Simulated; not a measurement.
`[CH3][Sn]([CH3])([F])[F]` → `CF` + `[CH3][Sn][F]` at 400 K and 1 bar (stannylene formation by 1,1-elimination).

Gas-phase electronic energies from the program, PBE0-D4/def2-TZVP geometries. CBS: MP2 limit from def2 TZ/QZ plus the TZ coupled-cluster correction, frozen cores. This one scheme is used for every species. Elements past krypton have def2 core potentials. For Sn outer-core shells are correlated without core-valence functions, which leaves a few kJ/mol of doubt a bond.

```
                   species  CCSD(T)/CBS energy (Eh)  H − E (kJ/mol)  S (J/(mol·K))
`[CH3][Sn]([CH3])([F])[F]`               -493.41870           238.7          431.5
                      `CF`               -139.63461           117.5          234.3
            `[CH3][Sn][F]`               -353.71142           118.0          336.4
```

H − E and S are ideal-gas, rigid-rotor, harmonic terms from PBE0-D4/def2-TZVP. 1 Eh = 2625.50 kJ/mol, R = 8.31446 J/(mol·K).

Q: By hand: ΔE, ΔH, ΔS and ΔG.

A: ΔE = (-139.63461) + (-353.71142) − (-493.41870) = 0.07267 Eh = 190.8 kJ/mol. Δ(H − E) = 117.5 + 118.0 − 238.7 = -3.2, so ΔH = 187.6 kJ/mol. ΔS = 234.3 + 336.4 − 431.5 = 139.2 J/(mol·K). ΔG = 187.6 − 400 × (139.2)/1000 = 131.9 kJ/mol.

Q: By hand: the equilibrium constant, and the temperature at which ΔG would vanish if ΔH and ΔS stayed fixed.

A: log₁₀ K = −ΔG/(RT ln 10) = -17.2. ΔG = 0 at ΔH/ΔS = 1348 K.

The number of gas molecules changes by +1, which sets the sign of ΔS. A doubt of 5 kJ/mol in ΔE shifts log₁₀ K by 0.7 here. Modes under 60 cm⁻¹, often nearly free rotors, make the harmonic entropy too high. These are equilibria of isolated gas molecules and say nothing of rates. Largest T1 diagnostic: 0.015 (customary marks: 0.02 for closed shells, 0.045 for open ones).

Wall-clock times of runs on species here (5 to 11 atoms): PBE0-D4/def2-TZVP relaxation (3 runs), 4.2 to 22 s each; PBE0-D4/def2-TZVP vibrational analysis (3 runs), 7.5 s to 2.6 min each. They ran on 2 to 4 threads (processor not recorded). The program was a development build.
